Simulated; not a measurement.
Calculated with an electronic-structure code (gas phase, PBE0-D4/def2-TZVP geometries, no zero-point term in ΔE). CCSD(T)/CBS adds triple-zeta CCSD(T) − MP2 to the extrapolated MP2 energy (def2 sets, frozen cores). DFT in def2-TZVPP. B3LYP here is the variant with VWN-RPA as its local correlation; programs differ in this. For Ge outer-core shells are correlated without core-valence functions, which leaves a few kJ/mol of doubt a bond. Scalar relativity is left out up to krypton. Each species was taken in one conformer, which may not be the lowest.

Reaction (redistribution): `B[SiH](S)[SiH2]C` + `B[CH2][GeH2][Cl]` → `B[SiH](B)[SiH2]C` + `S[CH2][GeH2][Cl]`

```tsv
level	ΔE (kJ/mol)	difference from CCSD(T)/CBS
PBE-D4	124.0	-11.4
r2SCAN-D4	133.5	-1.9
PBE0-D4	131.9	-3.5
B3LYP-D4	135.0	-0.4
ωB97X-V	135.7	0.3
ωB97M-V	138.4	3.0
B2PLYP	138.8	3.4
PBE	125.6	-9.8
r2SCAN	133.7	-1.7
PBE0	133.2	-2.2
B3LYP	137.6	2.2
HF/def2-TZVPP	156.0	20.6
MP2/def2-TZVPP	141.5	6.1
SCS-MP2/def2-TZVPP	141.4	6.0
CCSD/def2-TZVPP	138.5	3.1
CCSD(T)/def2-TZVPP	134.9	-0.5
HF/def2-QZVPP	155.8	20.4
MP2/def2-QZVPP	141.7	6.3
SCS-MP2/def2-QZVPP	142.0	6.6
HF/CBS(def2)	155.8	20.4
MP2/CBS(def2)	142.0	6.6
CCSD/CBS(def2)	139.0	3.6
CCSD(T)/CBS	135.4	0
```

Largest T1 diagnostic among the species: 0.015.

In def2-TZVPP, CCSD(T) changes the Hartree–Fock value by −21.2 kJ/mol (the triples alone add −3.6 kJ/mol) and MP2 changes it by −14.6 kJ/mol. From PBE to PBE0 (25 % exact exchange), in def2-TZVPP and without D4, ΔE moves by +7.6 kJ/mol.

CCSD(T)/CBS has its own doubt, a few kJ/mol and more with outer-core shells, so smaller differences from it don't rank the levels.

Wall-clock times of runs on species here (9 to 15 atoms): PBE-D4/def2-TZVPP single point (4 runs), 2.3 to 4.2 s each; B3LYP-D4/def2-TZVPP single point (4 runs), 4.7 to 9.5 s each; MP2/def2-QZVPP single point (4 runs), 19 to 44 s each; CCSD(T)/def2-TZVPP single point (4 runs), 77 s to 20 min each. They ran on 4 threads of various Arm Neoverse and Intel Xeon processors. The hosts were shared, so the times are rough. The program was a development build.
